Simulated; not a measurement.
CH8FNSi2 can be A, `F[SiH2]NC[SiH3]`, or B, `CN([SiH3])[SiH2]F`.

Calculated with an electronic-structure code (gas phase, PBE0-D4/def2-TZVP geometries, no zero-point term in ΔE). CCSD(T)/CBS adds triple-zeta CCSD(T) − MP2 to the extrapolated MP2 energy (def2 sets, frozen cores). DFT in def2-TZVPP. B3LYP here is the variant with VWN-RPA as its local correlation; programs differ in this. One conformer a species, not always the lowest.

A:

Z-matrix (Å, degrees):
```
Si
N 1 1.696
F 1 1.605 2 114.7
H 1 1.480 2 107.2 3 118.0
H 1 1.480 2 109.2 3 -117.8
C 2 1.453 1 128.2 3 72.8
H 2 1.009 1 116.6 3 -88.2
Si 6 1.891 2 116.9 1 27.4
H 6 1.098 2 109.8 1 146.9
H 6 1.100 2 112.0 1 -95.7
H 8 1.486 6 111.7 2 -63.2
H 8 1.485 6 111.6 2 59.4
H 8 1.487 6 105.9 2 178.3
```

B:

Z-matrix (Å, degrees):
```
C
N 1 1.464
H 1 1.095 2 110.8
H 1 1.093 2 110.7 3 -118.9
H 1 1.095 2 112.0 3 120.7
Si 2 1.734 1 115.9 3 -48.3
Si 2 1.705 1 119.0 3 138.4
H 6 1.489 2 111.2 1 -59.2
H 6 1.489 2 109.6 1 59.4
H 6 1.483 2 108.3 1 -179.9
F 7 1.603 2 112.7 1 77.2
H 7 1.478 2 109.1 1 -164.2
H 7 1.482 2 109.0 1 -39.3
```

**Question.** Which is lower in electronic energy at CCSD(T)/CBS, and by how much? (Best estimate.)

**Answer.** The calculation gave: B, by 17.0 kcal/mol.

**Question.** Give E(B) − E(A) in kcal/mol with B3LYP-D4, PBE-D4, PBE0-D4, MP2/def2-TZVPP, HF/def2-TZVPP, B2PLYP, CCSD/def2-TZVPP. (Best estimate.)

**Answer.** The program gave: B3LYP-D4 -16.4, PBE-D4 -14.2, PBE0-D4 -15.1, MP2/def2-TZVPP -18.1, HF/def2-TZVPP -18.8, B2PLYP -17.1, CCSD/def2-TZVPP -17.3. None reverses the order clearly.

Largest T1 diagnostic: 0.011.

In def2-TZVPP, CCSD(T) changes the Hartree–Fock value by +1.6 kcal/mol (the triples alone add +0.1 kcal/mol) and MP2 changes it by +0.8 kcal/mol. From PBE to PBE0 (25 % exact exchange), in def2-TZVPP and without D4, E(B) − E(A) moves by −0.9 kcal/mol.

Wall-clock times of runs on species here (13 atoms): PBE-D4/def2-TZVPP single point (2 runs), 1.6 to 2.1 s each; PBE0-D4/def2-TZVPP single point (2 runs), 2.2 to 2.7 s each; B3LYP-D4/def2-TZVPP single point (2 runs), 3.4 to 4.3 s each; PBE0-D4/def2-TZVP relaxation (2 runs), 19 to 28 s each; CCSD(T)/def2-TZVPP single point (2 runs), 86 s to 2.1 min each. They ran on 4 threads of Intel Xeon 6975P-C or Intel Xeon Platinum 8581C. The hosts were shared, and the program was a development build.
